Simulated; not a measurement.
A short molecular-dynamics run on V(CH2)F3 (CH2F3V).

```yaml
crystal:
  periodic: [false, false, false]
  atoms:
    - {symbol: V, position_ang: [0.031438, 0.059240, -0.704908]}
    - {symbol: C, position_ang: [0.028304, 0.042185, 1.061820]}
    - {symbol: H, position_ang: [-0.816953, 0.463898, 1.626740]}
    - {symbol: H, position_ang: [0.826033, -0.469241, 1.621701]}
    - {symbol: F, position_ang: [1.654984, -0.098147, -1.196350]}
    - {symbol: F, position_ang: [-0.933403, 1.378188, -1.186613]}
    - {symbol: F, position_ang: [-0.790402, -1.376114, -1.222380]}
basis:
  gaussian: {orbitals: def2-SVP}
hamiltonian: {xc: {name: BLYP}}
md: {timestep: 0.5 fs, n_steps: 15, ensemble: nvt_nose_hoover, temperature: 700, initial_velocities: maxwell_boltzmann, seed: 227}
scf: {omitted_lower_state_checks: [starts]}
```

```sh
$ dft run in.yaml --threads 4 --pin off --events-out ev --progress --plain --max-ram 3916MiB
```

```
step  time (fs)  potential energy (eV)  kinetic (eV)  T (K)  conserved (eV)
   0        0.0            -34901.0692        0.4524    700     -34900.6167
   1        0.5            -34901.0484        0.4324    669     -34900.6160
   2        1.0            -34900.9944        0.3796    587     -34900.6147
   3        1.5            -34900.9258        0.3124    483     -34900.6134
   4        2.0            -34900.8629        0.2505    388     -34900.6124
   5        2.5            -34900.8211        0.2092    324     -34900.6119
   6        3.0            -34900.8078        0.1958    303     -34900.6120
   7        3.5            -34900.8216        0.2092    324     -34900.6125
   8        4.0            -34900.8555        0.2426    375     -34900.6131
   9        4.5            -34900.9001        0.2865    443     -34900.6137
  10        5.0            -34900.9454        0.3313    513     -34900.6143
  11        5.5            -34900.9819        0.3673    568     -34900.6149
  12        6.0            -34901.0000        0.3848    595     -34900.6155
  13        6.5            -34900.9913        0.3759    582     -34900.6158
  14        7.0            -34900.9527        0.3377    523     -34900.6155
  15        7.5            -34900.8919        0.2783    431     -34900.6142
```

Velocities are drawn at the set temperature; a run this short doesn't reach equilibrium.

The restricted singlet is unstable towards broken spin symmetry at other levels; at RKS BLYP/def2-SVP this wasn't settled.

Frames (Å, forces in eV/Å):

```xyz
7
time=0.0 fs
V     0.031    0.059   -0.705    0.022    0.039   -0.171
C     0.028    0.042    1.062    0.015    0.023    0.527
H    -0.817    0.464    1.627   -0.136    0.062    0.126
H     0.826   -0.469    1.622    0.124   -0.086    0.125
F     1.655   -0.098   -1.196    0.646   -0.039   -0.207
F    -0.933    1.378   -1.187   -0.364    0.537   -0.203
F    -0.790   -1.376   -1.222   -0.307   -0.536   -0.198
7
time=0.5 fs
V     0.031    0.060   -0.705    0.091   -0.010   -0.247
C     0.031    0.042    1.059   -1.126    0.656    0.825
H    -0.828    0.477    1.656    0.599   -0.307   -0.400
H     0.820   -0.468    1.600    0.546   -0.364    0.434
F     1.656   -0.100   -1.195    0.594   -0.029   -0.195
F    -0.934    1.377   -1.186   -0.399    0.594   -0.225
F    -0.789   -1.376   -1.223   -0.305   -0.539   -0.192
7
time=1.0 fs
V     0.030    0.061   -0.704    0.161   -0.061   -0.319
C     0.033    0.042    1.056   -2.073    1.203    1.047
H    -0.838    0.490    1.684    1.160   -0.599   -0.832
H     0.815   -0.468    1.579    0.946   -0.634    0.719
F     1.658   -0.102   -1.194    0.540   -0.019   -0.182
F    -0.935    1.375   -1.185   -0.433    0.649   -0.246
F    -0.788   -1.376   -1.225   -0.302   -0.539   -0.186
7
time=1.5 fs
V     0.029    0.062   -0.704    0.232   -0.114   -0.388
C     0.035    0.043    1.054   -2.781    1.627    1.228
H    -0.845    0.501    1.709    1.560   -0.814   -1.165
H     0.812   -0.470    1.559    1.267   -0.857    0.938
F     1.659   -0.104   -1.193    0.485   -0.007   -0.170
F    -0.935    1.374   -1.185   -0.466    0.701   -0.266
F    -0.787   -1.376   -1.226   -0.297   -0.536   -0.178
7
time=2.0 fs
V     0.028    0.063   -0.704    0.306   -0.168   -0.452
C     0.036    0.044    1.052   -3.218    1.898    1.414
H    -0.848    0.510    1.733    1.824   -0.963   -1.407
H     0.812   -0.473    1.542    1.450   -0.991    1.057
F     1.660   -0.107   -1.192    0.428    0.004   -0.157
F    -0.936    1.372   -1.184   -0.497    0.750   -0.285
F    -0.786   -1.376   -1.227   -0.292   -0.531   -0.170
7
time=2.5 fs
V     0.027    0.064   -0.704    0.382   -0.225   -0.510
C     0.037    0.045    1.050   -3.373    2.000    1.632
H    -0.847    0.517    1.752    1.975   -1.055   -1.570
H     0.816   -0.479    1.528    1.456   -1.009    1.055
F     1.662   -0.109   -1.191    0.371    0.016   -0.144
F    -0.937    1.371   -1.184   -0.526    0.796   -0.302
F    -0.785   -1.376   -1.228   -0.286   -0.523   -0.161
7
time=3.0 fs
V     0.026    0.065   -0.704    0.459   -0.283   -0.560
C     0.037    0.046    1.049   -3.260    1.933    1.886
H    -0.841    0.521    1.768    2.034   -1.099   -1.664
H     0.824   -0.487    1.516    1.284   -0.906    0.940
F     1.664   -0.111   -1.190    0.314    0.029   -0.133
F    -0.938    1.370   -1.183   -0.552    0.839   -0.318
F    -0.784   -1.376   -1.229   -0.280   -0.512   -0.151
7
time=3.5 fs
V     0.025    0.066   -0.703    0.538   -0.344   -0.600
C     0.037    0.048    1.048   -2.922    1.723    2.149
H    -0.830    0.523    1.780    2.011   -1.100   -1.693
H     0.834   -0.498    1.506    0.965   -0.699    0.738
F     1.665   -0.113   -1.189    0.257    0.042   -0.121
F    -0.939    1.369   -1.183   -0.576    0.877   -0.332
F    -0.783   -1.376   -1.230   -0.273   -0.500   -0.141
7
time=4.0 fs
V     0.024    0.067   -0.703    0.618   -0.405   -0.629
C     0.035    0.051    1.047   -2.419    1.404    2.376
H    -0.814    0.522    1.788    1.907   -1.056   -1.652
H     0.847   -0.510    1.498    0.555   -0.424    0.490
F     1.667   -0.115   -1.188    0.200    0.056   -0.111
F    -0.940    1.368   -1.182   -0.596    0.910   -0.345
F    -0.783   -1.376   -1.232   -0.265   -0.485   -0.130
7
time=4.5 fs
V     0.024    0.068   -0.703    0.696   -0.467   -0.645
C     0.034    0.053    1.047   -1.803    1.012    2.517
H    -0.794    0.518    1.792    1.718   -0.962   -1.532
H     0.861   -0.523    1.492    0.115   -0.124    0.234
F     1.668   -0.117   -1.187    0.142    0.069   -0.101
F    -0.941    1.367   -1.182   -0.613    0.939   -0.356
F    -0.782   -1.377   -1.233   -0.256   -0.467   -0.118
7
time=5.0 fs
V     0.023    0.069   -0.703    0.771   -0.527   -0.647
C     0.032    0.056    1.047   -1.110    0.572    2.522
H    -0.770    0.512    1.793    1.431   -0.811   -1.314
H     0.875   -0.536    1.485   -0.305    0.168   -0.001
F     1.670   -0.119   -1.187    0.085    0.083   -0.091
F    -0.942    1.367   -1.181   -0.626    0.962   -0.364
F    -0.781   -1.377   -1.234   -0.246   -0.447   -0.105
7
time=5.5 fs
V     0.022    0.070   -0.703    0.841   -0.585   -0.634
C     0.029    0.059    1.048   -0.359    0.097    2.353
H    -0.742    0.505    1.790    1.031   -0.591   -0.976
H     0.888   -0.549    1.479   -0.672    0.428   -0.199
F     1.672   -0.121   -1.186    0.029    0.098   -0.081
F    -0.943    1.366   -1.181   -0.634    0.979   -0.371
F    -0.780   -1.378   -1.236   -0.235   -0.425   -0.092
7
time=6.0 fs
V     0.021    0.071   -0.703    0.903   -0.640   -0.609
C     0.027    0.062    1.049    0.448   -0.412    1.979
H    -0.712    0.496    1.785    0.505   -0.291   -0.494
H     0.900   -0.561    1.473   -0.968    0.641   -0.352
F     1.674   -0.123   -1.185   -0.027    0.112   -0.072
F    -0.944    1.366   -1.181   -0.638    0.990   -0.375
F    -0.779   -1.378   -1.237   -0.222   -0.400   -0.079
7
time=6.5 fs
V     0.021    0.071   -0.703    0.955   -0.688   -0.572
C     0.025    0.065    1.051    1.302   -0.951    1.392
H    -0.681    0.486    1.779   -0.142    0.091    0.142
H     0.910   -0.572    1.465   -1.188    0.803   -0.460
F     1.675   -0.125   -1.184   -0.082    0.125   -0.062
F    -0.946    1.365   -1.181   -0.636    0.994   -0.377
F    -0.779   -1.379   -1.238   -0.209   -0.374   -0.064
7
time=7.0 fs
V     0.020    0.072   -0.703    0.996   -0.730   -0.527
C     0.023    0.067    1.053    2.166   -1.502    0.621
H    -0.650    0.476    1.773   -0.873    0.537    0.910
H     0.917   -0.580    1.456   -1.330    0.911   -0.526
F     1.677   -0.127   -1.183   -0.135    0.138   -0.052
F    -0.947    1.365   -1.181   -0.630    0.992   -0.377
F    -0.778   -1.379   -1.239   -0.194   -0.345   -0.050
7
time=7.5 fs
V     0.020    0.073   -0.703    1.024   -0.764   -0.478
C     0.021    0.070    1.055    2.954   -2.017   -0.242
H    -0.621    0.468    1.769   -1.600    0.997    1.726
H     0.920   -0.587    1.447   -1.396    0.965   -0.553
F     1.679   -0.130   -1.182   -0.186    0.151   -0.043
F    -0.949    1.365   -1.181   -0.618    0.985   -0.375
F    -0.777   -1.380   -1.241   -0.178   -0.316   -0.035
```

It took 17 s on 4 threads of Arm Neoverse V2 on a shared host.
